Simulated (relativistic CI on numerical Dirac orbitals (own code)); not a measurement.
## Level scheme of Fr12+

Method of calculation: Dirac-Coulomb-Breit CI, KLI orbitals optimised for each configuration, model QED, unscaled Slater integrals (own radial code, finite nucleus).

Configurations in the expansion (outside the closed core [Kr] 4d10 4f14): 5s2 5p6 5d7, 5s2 5p6 5d6 5f, 5s2 5p6 5d6 6s, 5s2 5p5 5d8, 5s2 5p6 5d6 6p, 5s2 5p6 5d6 5g, 5s2 5p6 5d5 6s 6p, 5s 5p6 5d8, 5s2 5p6 5d5 5f 6s, 5s2 5p5 5d7 5f, 5s2 5p6 5d6 6d, 5s2 5p6 5d6 7s, 5s2 5p5 5d7 5g, 5s2 5p6 5d6 7p, 5s2 5p5 5d7 6s, 5s2 5p6 5d6 6f, 5s 5p6 5d7 5f, 5s2 5p6 5d6 8s, 5s2 5p6 5d6 8p, 5s2 5p6 5d6 7f, 5s2 5p6 5d5 6s2, 5s2 5p6 5d4 5f 6s2, 5s2 5p6 5d4 6s2 6p, 5s2 5p6 5d4 5g 6s2, 5p6 5d9, 5p5 5d10. Double excitations out of closed p, d and f shells are left out; levels of such configurations are missing from the list, as are those of other unlisted configurations, and high levels can miss mixing partners. These lack a partner that the ground configuration has and come out too high: 5s2 5p5 5d7 5f, 5s2 5p5 5d7 5g, 5s2 5p5 5d7 6s.

The lowest level is 5s2 5p6 5d7 4F_9/2, with 69 % of that term; Hund's rules for 5s2 5p6 5d7 give 4F with J = 9/2, in agreement.

```
No.   Configuration  Term     J  E (cm⁻¹)   %  Landé g  Lifetime (s)
  1     5s2 5p6 5d7    4F   9/2         0  69    1.259              
  2     5s2 5p6 5d7    2P   3/2     19608  47    1.215              
  3     5s2 5p6 5d7    2D   5/2     28070  42    1.233      1.47e+00
  4     5s2 5p6 5d7    4F   7/2     40185  90    1.207      5.65e-04
  5     5s2 5p6 5d7    2G   9/2     53583  39    1.100      7.09e-04
  6     5s2 5p6 5d7    4F   3/2     54837  42    0.952      8.69e-04
  7     5s2 5p6 5d7    4P   5/2     56480  61    1.391      1.38e-03
  8     5s2 5p6 5d7    4P   1/2     61712  56    1.802      7.58e-04
  9     5s2 5p6 5d7    2H  11/2     65457  99    1.090      8.25e-03
 10     5s2 5p6 5d7    2G   7/2     72660  62    0.986      2.31e-03
 11     5s2 5p6 5d7    2F   5/2     83529  74    0.948      1.69e-03
 12     5s2 5p6 5d7    2D   5/2     96453  48    1.140      2.14e-04
 13     5s2 5p6 5d7    4F   3/2     96978  36    1.040      3.32e-04
 14     5s2 5p6 5d7    2H   9/2    107923  62    0.992      4.30e-04
 15     5s2 5p6 5d7    2P   1/2    108146  56    1.533      3.90e-04
 16     5s2 5p6 5d7    2D   3/2    111096  69    0.990      6.22e-04
 17     5s2 5p6 5d7    2F   7/2    115702  64    1.073      4.16e-04
 18     5s2 5p6 5d7    2D   5/2    153742  79    1.171      2.06e-04
 19     5s2 5p6 5d7    2D   3/2    162272  67    0.865      1.23e-04
 20  5s2 5p6 5d6 6s    6D   9/2    457853  60    1.441      4.20e-06
 21  5s2 5p6 5d6 6s    4P   5/2    472511  41    1.520      1.98e-06
 22  5s2 5p6 5d6 6s    4D   7/2    472598  26    1.269      8.41e-07
 23  5s2 5p6 5d6 6s    6D   3/2    480723  24    1.362      1.12e-06
 24  5s2 5p6 5d6 6s    6D   1/2    491916  48    2.774      2.41e-06
 25  5s2 5p6 5d6 6s    6D   7/2    493360  62    1.432      1.54e-06
 26  5s2 5p6 5d6 6s    6D   9/2    503561  27    1.223      1.47e-06
 27  5s2 5p6 5d6 6s    6D   3/2    505459  40    1.460      9.18e-07
 28  5s2 5p6 5d6 6s    4D   5/2    507657  45    1.327      6.20e-07
 29  5s2 5p6 5d6 6s    4D   7/2    512212  42    1.079      6.56e-07
 30  5s2 5p6 5d6 6s    4D   1/2    513673  53    0.757      5.86e-07
 31  5s2 5p6 5d6 6s    4G  11/2    514561  51    1.197      1.53e-06
 32  5s2 5p6 5d6 6s    4H  13/2    516232  77    1.195      1.28e-06
 33  5s2 5p6 5d6 6s    2G   9/2    524605  39    1.055      7.13e-07
 34  5s2 5p6 5d6 6s    2H  11/2    526270  50    1.068      7.07e-07
 35  5s2 5p6 5d6 6s    4F   5/2    526595  41    1.087      1.17e-06
 36  5s2 5p6 5d6 6s    4F   3/2    528500  57    0.692      9.37e-07
 37  5s2 5p6 5d6 6s    4F   7/2    528909  27    1.171      9.75e-07
 38  5s2 5p6 5d6 6s    4D   5/2    531841  27    1.044      8.52e-07
 39  5s2 5p6 5d6 6s    4D   5/2    539635  26    1.354      8.78e-07
 40  5s2 5p6 5d6 6s    4D   3/2    540312  55    1.292      1.17e-06
 41  5s2 5p6 5d6 6s    4P   1/2    544666  44    1.506      1.13e-06
 42  5s2 5p6 5d6 6s    4G   9/2    545883  36    1.133      9.80e-07
 43  5s2 5p6 5d6 6s    2G   7/2    548176  38    0.951      9.90e-07
 44  5s2 5p6 5d6 6s    4P   1/2    549051  31    1.586      8.54e-07
 45  5s2 5p6 5d6 6s    4D   5/2    549402  34    1.343      9.21e-07
```

Energies count from the lowest computed level; lifetimes are radiative, by E1, M1, E2, M2, E3 decay to levels of this space only; some are left blank where a channel outside the calculation adds to the decay or the decay crosses a small, uncertain gap.

The mean weight of the leading LS term, summed over parents, in these 45 levels is 50 %, and that of the leading jj configuration (from the same eigenvectors) 84 %, so jj coupling describes them better and the LS labels are nominal.

At this charge energies of transitions that change n are usually good to better than 1 %, and those within a shell (Δn = 0) to a few per cent. Terms inside the open d or f shell come out 10 to 20 % too wide with unscaled integrals. Levels and lines within the n = 5 or 6 shells can be off by up to 10 % or somewhat more, and those that change n by about 2 %, since core polarisation is missing.

LS names give the leading component of a level, which can be under half, so a name can repeat, a term be missing and a line seem to break the LS rules.

Run time: the run behind this needed 6 s on one thread of Intel Xeon 6975P-C (Granite Rapids). The host was shared with other jobs.
